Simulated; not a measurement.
Cartesian coordinates in Å:
```
C -2.358 -0.103 -2.081
C -1.608 -0.107 -1.138
Sn -0.314 -0.111 0.459
F -1.374 -0.483 2.001
C 1.077 -1.619 0.342
C 1.897 -2.498 0.263
C 0.542 1.730 0.783
C 1.048 2.808 0.963
H -3.025 -0.100 -2.914
H 2.620 -3.279 0.197
H 1.494 3.763 1.126
```

The species carries charge 0 and has multiplicity 1. Sn takes the def2 core potential.

**Question.** List the PBE0/def2-TZVPP orbital energies in eV (the Gaussian-basis code of the program). (An estimate is asked.)

**Answer.** The program gave: Occupied: -672.74, -278.92, -278.92, -278.92, -278.73, -278.73, -278.73, -141.31, -95.99, -95.94, -95.94, -32.14, -29.81, -29.81, -29.66, -29.66, -29.12, -21.55, -21.39, -21.39, -16.79, -15.60, -15.60, -14.81, -12.06, -12.06, -11.83, -10.64, -10.64, -8.94, -8.86, -8.86, -8.73, -8.73, -8.66. Lowest empty: -1.46, -0.48, -0.48, 0.18, 0.48, 0.48, 0.97, 1.89.
